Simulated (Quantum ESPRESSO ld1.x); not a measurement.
Input (ld1.x (Quantum ESPRESSO 7.5)):

```
 &input
    atom='Cf',
    iswitch=1,
    rel=2,
    dft='REVPBE',
    config='[Rn] 5f8.5 7s1 7p1.5',
    rel_dist='energy',
    verbosity='high',
    lsmall=.true.,
    prefix='ld1',
    max_out_wfc=37,
    file_charge='ld1.rho',
 /
```

Command: `OMP_NUM_THREADS=1 ld1.x < ld1.in > ld1.out`

Output (excerpt):

```
     Program LD1 v.7.5 starts

     --------------------------- All-electron run ----------------------------

     dirac relativistic calculation

     atomic number is 98.00
     dft =REVPBE   lsd =0 sic =0 latt =0  beta=0.20 tr2=1.0E-14
     Exchange-correlation= REVPBE
                           (   1   4   4   4   0   0   0)
     mesh =2149 r(mesh) =  99.38811 a.u. xmin = -8.00 dx = 0.00800
     1 Ry =  13.60569312 eV, c = 137.03599908

     n l j   nl                  e(Ry)          e(Ha)          e(eV)
     Spin orbit split results
     1 0 0.5 1S 1( 2.00)   -9957.137563082   -4978.568781541-135473.7580667
     2 0 0.5 2S 1( 2.00)   -1906.513366897    -953.256683449 -25939.4358049
     2 1 0.5 2P 1( 2.00)   -1840.967756549    -920.483878275 -25047.6423449
     2 1 1.5 2P 1( 4.00)   -1453.408032270    -726.704016135 -19774.6236696
     3 0 0.5 3S 1( 2.00)    -491.691171619    -245.845585810  -6689.7991923
     3 1 0.5 3P 1( 2.00)    -462.107576796    -231.053788398  -6287.2938797
     3 1 1.5 3P 1( 4.00)    -371.314038549    -185.657019274  -5051.9848608
     4 0 0.5 4S 1( 2.00)    -130.699272678     -65.349636339  -1778.2541955
     4 1 0.5 4P 1( 2.00)    -117.165298554     -58.582649277  -1594.1150968
     4 1 1.5 4P 1( 4.00)     -92.745909476     -46.372954738  -1261.8723827
     3 2 1.5 3D 1( 4.00)    -326.099998108    -163.049999054  -4436.8165017
     3 2 2.5 3D 1( 6.00)    -308.419839201    -154.209919600  -4196.2656852
     5 0 0.5 5S 1( 2.00)     -30.747290148     -15.373645074   -418.3381941
     5 1 0.5 5P 1( 2.00)     -25.259145561     -12.629572780   -343.6681830
     5 1 1.5 5P 1( 4.00)     -19.052879673      -9.526439837   -259.2276339
     4 2 1.5 4D 1( 4.00)     -71.722892959     -35.861446479   -975.8396715
     4 2 2.5 4D 1( 6.00)     -67.348004907     -33.674002453   -916.3162872
     6 0 0.5 6S 1( 2.00)      -5.274568259      -2.637284129    -71.7641571
     5 2 1.5 5D 1( 4.00)     -11.100928188      -5.550464094   -151.0358223
     5 2 2.5 5D 1( 6.00)     -10.176515624      -5.088257812   -138.4585486
     4 3 2.5 4F 1( 6.00)     -39.656029888     -19.828014944   -539.5477731
     4 3 3.5 4F 1( 8.00)     -38.457023930     -19.228511965   -523.2344660
     6 1 0.5 6P 1( 2.00)      -3.620361218      -1.810180609    -49.2575237
     6 1 1.5 6P 1( 4.00)      -2.584775751      -1.292387875    -35.1676657
     5 3 2.5 5F 1( 6.00)      -1.560649382      -0.780324691    -21.2337166
     5 3 3.5 5F 1( 2.50)      -1.430816859      -0.715408430    -19.4672551
     7 0 0.5 7S 1( 1.00)      -0.901734068      -0.450867034    -12.2687170
     7 1 0.5 7P 1( 1.50)      -0.592944462      -0.296472231     -8.0674204
     7 1 1.5 7P 1( 0.00)      -0.483863642      -0.241931821     -6.5833002
     Averaged results
     1 0     1S 1( 2.00)   -9957.137563082   -4978.568781541-135473.7580667
     2 0     2S 1( 2.00)   -1906.513366897    -953.256683449 -25939.4358049
     2 1     2P 1( 6.00)   -1582.594607030    -791.297303515 -21532.2965614
     3 0     3S 1( 2.00)    -491.691171619    -245.845585810  -6689.7991923
     3 1     3P 1( 6.00)    -401.578551298    -200.789275649  -5463.7545337
     4 0     4S 1( 2.00)    -130.699272678     -65.349636339  -1778.2541955
     4 1     4P 1( 6.00)    -100.885705835     -50.442852917  -1372.6199541
     3 2     3D 1(10.00)    -315.491902763    -157.745951382  -4292.4860118
     5 0     5S 1( 2.00)     -30.747290148     -15.373645074   -418.3381941
     5 1     5P 1( 6.00)     -21.121634969     -10.560817485   -287.3744836
     4 2     4D 1(10.00)     -69.097960128     -34.548980064   -940.1256409
     6 0     6S 1( 2.00)      -5.274568259      -2.637284129    -71.7641571
     5 2     5D 1(10.00)     -10.546280649      -5.273140325   -143.4894581
     4 3     4F 1(14.00)     -38.970883626     -19.485441813   -530.2258833
     6 1     6P 1( 6.00)      -2.929970906      -1.464985453    -39.8642850
     5 3     5F 1( 8.50)      -1.486459369      -0.743229684    -20.2243100
     7 0     7S 1( 1.00)      -0.901734068      -0.450867034    -12.2687170
     7 1     7P 1( 1.50)      -0.520223915      -0.260111958     -7.0780069

     final scf error:  5.4E-15 reached in  30 iterations

     Etot =  -66218.508867 Ry,  -33109.254434 Ha, -900948.710707 eV

     Ekin =   84598.036962 Ry,   42299.018481 Ha, 1151014.929712 eV
     Encl = -174077.228586 Ry,  -87038.614293 Ha,-2368441.351848 eV
     Eh   =   24340.125967 Ry,   12170.062984 Ha,  331164.284484 eV
     Exc  =   -1079.443210 Ry,    -539.721605 Ha,  -14686.573054 eV

     normalization and overlap integrals

     s(1S/1S) =  1.000000  <r> =   0.0124  <r2> =    0.0002  r(max) =   0.0072
     LC norm =  0.85143480 + SC norm =  0.14856520 =  1.00000000
     s(2S/2S) =  1.000000  <r> =   0.0511  <r2> =    0.0032  r(max) =   0.0438
     LC norm =  0.96454709 + SC norm =  0.03545291 =  1.00000000
     s(2P/2P) =  1.000000  <r> =   0.0410  <r2> =    0.0022  r(max) =   0.0315
     LC norm =  0.96443762 + SC norm =  0.03556238 =  1.00000000
     s(2P/2P) =  1.000000  <r> =   0.0521  <r2> =    0.0033  r(max) =   0.0404
     LC norm =  0.97080076 + SC norm =  0.02919924 =  1.00000000
     s(3S/3S) =  1.000000  <r> =   0.1334  <r2> =    0.0205  r(max) =   0.1238
     LC norm =  0.98772773 + SC norm =  0.01227227 =  1.00000000
     s(3P/3P) =  1.000000  <r> =   0.1249  <r2> =    0.0184  r(max) =   0.1152
     LC norm =  0.98778064 + SC norm =  0.01221936 =  1.00000000
     s(3P/3P) =  1.000000  <r> =   0.1448  <r2> =    0.0244  r(max) =   0.1341
     LC norm =  0.98966034 + SC norm =  0.01033966 =  1.00000000
     s(4S/4S) =  1.000000  <r> =   0.2883  <r2> =    0.0940  r(max) =   0.2756
     LC norm =  0.99543683 + SC norm =  0.00456317 =  1.00000000
     s(4P/4P) =  1.000000  <r> =   0.2858  <r2> =    0.0931  r(max) =   0.2712
     LC norm =  0.99554566 + SC norm =  0.00445434 =  1.00000000
     s(4P/4P) =  1.000000  <r> =   0.3240  <r2> =    0.1192  r(max) =   0.3082
     LC norm =  0.99626704 + SC norm =  0.00373296 =  1.00000000
     s(3D/3D) =  1.000000  <r> =   0.1244  <r2> =    0.0182  r(max) =   0.1030
     LC norm =  0.98976471 + SC norm =  0.01023529 =  1.00000000
     s(3D/3D) =  1.000000  <r> =   0.1301  <r2> =    0.0197  r(max) =   0.1072
     LC norm =  0.99021301 + SC norm =  0.00978699 =  1.00000000
     s(5S/5S) =  1.000000  <r> =   0.5894  <r2> =    0.3885  r(max) =   0.5661
     LC norm =  0.99844219 + SC norm =  0.00155781 =  1.00000000
     s(5P/5P) =  1.000000  <r> =   0.6087  <r2> =    0.4163  r(max) =   0.5752
     LC norm =  0.99854657 + SC norm =  0.00145343 =  1.00000000
     s(5P/5P) =  1.000000  <r> =   0.6890  <r2> =    0.5329  r(max) =   0.6486
     LC norm =  0.99881251 + SC norm =  0.00118749 =  1.00000000
     s(4D/4D) =  1.000000  <r> =   0.3182  <r2> =    0.1167  r(max) =   0.2961
     LC norm =  0.99648335 + SC norm =  0.00351665 =  1.00000000
     s(4D/4D) =  1.000000  <r> =   0.3293  <r2> =    0.1247  r(max) =   0.3058
     LC norm =  0.99665092 + SC norm =  0.00334908 =  1.00000000
     s(6S/6S) =  1.000000  <r> =   1.2842  <r2> =    1.8411  r(max) =   1.1818
     LC norm =  0.99961127 + SC norm =  0.00038873 =  1.00000000
     s(5D/5D) =  1.000000  <r> =   0.7563  <r2> =    0.6493  r(max) =   0.6914
     LC norm =  0.99902326 + SC norm =  0.00097674 =  1.00000000
     s(5D/5D) =  1.000000  <r> =   0.7837  <r2> =    0.6973  r(max) =   0.7139
     LC norm =  0.99908146 + SC norm =  0.00091854 =  1.00000000
     s(4F/4F) =  1.000000  <r> =   0.3132  <r2> =    0.1142  r(max) =   0.2564
     LC norm =  0.99699336 + SC norm =  0.00300664 =  1.00000000
     s(4F/4F) =  1.000000  <r> =   0.3185  <r2> =    0.1179  r(max) =   0.2605
     LC norm =  0.99706249 + SC norm =  0.00293751 =  1.00000000
     s(6P/6P) =  1.000000  <r> =   1.4211  <r2> =    2.2672  r(max) =   1.2802
     LC norm =  0.99968476 + SC norm =  0.00031524 =  1.00000000
     s(6P/6P) =  1.000000  <r> =   1.6627  <r2> =    3.1085  r(max) =   1.4785
     LC norm =  0.99977008 + SC norm =  0.00022992 =  1.00000000
     s(5F/5F) =  1.000000  <r> =   1.1023  <r2> =    1.4680  r(max) =   0.8582
     LC norm =  0.99950606 + SC norm =  0.00049394 =  1.00000000
     s(5F/5F) =  1.000000  <r> =   1.1338  <r2> =    1.5583  r(max) =   0.8720
     LC norm =  0.99952896 + SC norm =  0.00047104 =  1.00000000
     s(7S/7S) =  1.000000  <r> =   3.2713  <r2> =   11.9540  r(max) =   2.9184
     LC norm =  0.99994135 + SC norm =  0.00005865 =  1.00000000
     s(7P/7P) =  1.000000  <r> =   3.9447  <r2> =   17.4373  r(max) =   3.4800
     LC norm =  0.99996086 + SC norm =  0.00003914 =  1.00000000
     s(7P/7P) =  1.000000  <r> =   4.5322  <r2> =   22.9959  r(max) =   4.0190
     LC norm =  0.99996933 + SC norm =  0.00003067 =  1.00000000

     LC charge = 96.11859239 + SC charge =  0.88140761 = 97.00000000

     ------------------------ End of All-electron run ------------------------
```

Run on one thread of a shared host, so times are rough (Intel(R) Xeon(R) Processor @ 2.60GHz): 0.56 s of CPU time, 1.4 s wall, 30 iterations on 2149 mesh points.
